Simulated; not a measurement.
Reactions of AsH4In (`[AsH2][InH2]`).

Computed with an electronic-structure code on PBE0-D4/def2-TZVP structures; ΔE is electronic, products minus reactants. CCSD(T)/CBS is the MP2 limit (def2-TZVPP, def2-QZVPP) plus CCSD(T) − MP2 in def2-TZVPP, frozen cores. This one scheme is used for every species, atoms too. DFT in def2-TZVPP. No spin–orbit coupling; open shells (•) take unrestricted orbitals. Spin–orbit coupling would lower the free atoms: strongly for In. Elements past krypton have def2 core potentials. Bonds to As, In are less sure, by a few kJ/mol each and by 10 to 20 or more in all where they break to atoms, as the def2 sets lack core-valence functions. Scalar relativity is left out up to krypton. One conformer a species, not always the lowest.

```json
{"reaction": "`[AsH2][InH2]` → As• + 4 H• + In•", "CCSD/CBS(def2) (kcal/mol)": "298.2", "PBE0-D4 (kcal/mol)": "294.9", "ωB97X-V (kcal/mol)": "308.0", "PBE-D4 (kcal/mol)": "296.6"}
{"reaction": "`[AsH2][InH2]` + `N[SiH2]C=O` → `N[SiH]([AsH2])C=O` + `[InH3]`", "CCSD/CBS(def2) (kcal/mol)": "12.1", "PBE0-D4 (kcal/mol)": "9.7", "ωB97X-V (kcal/mol)": "10.1", "PBE-D4 (kcal/mol)": "9.2"}
{"reaction": "`[AsH2][InH2]` + CH₃SH → `CS[AsH2]` + `[InH3]`", "CCSD/CBS(def2) (kcal/mol)": "16.1", "PBE0-D4 (kcal/mol)": "14.3", "ωB97X-V (kcal/mol)": "13.6", "PBE-D4 (kcal/mol)": "13.6"}
{"reaction": "`[AsH2][InH2]` + `C=NBF` → `C=[N][InH2]` + `FB[AsH2]`", "CCSD/CBS(def2) (kcal/mol)": "37.4", "PBE0-D4 (kcal/mol)": "40.5", "ωB97X-V (kcal/mol)": "37.3", "PBE-D4 (kcal/mol)": "39.8"}
{"reaction": "`[AsH2][InH2]` → `[AsH2]`• + `[InH2]`•", "CCSD/CBS(def2) (kcal/mol)": "60.4", "PBE0-D4 (kcal/mol)": "58.7", "ωB97X-V (kcal/mol)": "60.7", "PBE-D4 (kcal/mol)": "59.0"}
```

Problem. Give the CCSD(T)/CBS values in the same order. (Best estimate.)

Solution. The calculation gave: 302.2, 11.7, 15.8, 36.7, 62.6 kcal/mol.

Largest T1 diagnostic: 0.018, for `[InH2]`•.

Wall-clock times of runs on species here (3 to 11 atoms): PBE0-D4/def2-TZVPP single point (11 runs), 0.35 to 4.3 s each; PBE-D4/def2-TZVPP single point (11 runs), 0.4 to 3.6 s each; MP2/def2-QZVPP single point (7 runs), 7.5 to 39 s each; PBE0-D4/def2-TZVP relaxation (11 runs), 2.7 to 88 s each; CCSD(T)/def2-TZVPP single point (11 runs), 1.4 s to 5.9 min each; PBE0-D4/def2-TZVP vibrational analysis (11 runs), 6.5 s to 3.8 min each. They ran on 2 to 4 threads of various AMD EPYC, Arm Neoverse and Intel Xeon processors (where recorded). Some hosts were shared with other jobs. The program was a development build.
